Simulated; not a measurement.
CH5ClSiZn, SMILES `[CH3][Zn][SiH2]Cl`. Total charge 0; spin multiplicity 1.

| atom | x (Å) | y (Å) | z (Å) |
| --- | --- | --- | --- |
| C1 | -1.7503 | 1.0273 | 0.9091 |
| Zn2 | -0.1691 | 0.1453 | 0.1911 |
| Si3 | 1.7384 | -0.9446 | -0.7322 |
| Cl4 | 1.2468 | -1.6154 | -2.6444 |
| H5 | -1.5054 | 2.0259 | 1.2799 |
| H6 | -2.1745 | 0.4529 | 1.7367 |
| H7 | -2.5192 | 1.1306 | 0.1393 |
| H8 | 2.9368 | -0.0751 | -0.8983 |
| H9 | 2.1964 | -2.1470 | 0.0190 |

Question: List the harmonic frequencies (cm⁻¹, unscaled) at PBE0-D4/def2-TZVP. (An estimate is asked.)

Answer: the program gave: 5, 64, 104, 139, 311, 400, 519, 563, 658, 658, 694, 795, 937, 1193, 1443, 1443, 2193, 2201, 3044, 3130, 3131.

Wall-clock time of a run on this molecule: PBE0-D4/def2-TZVP vibrational analysis, 2.1 min. It ran on 4 threads of virtual AMD Turin. Shared host; development build.
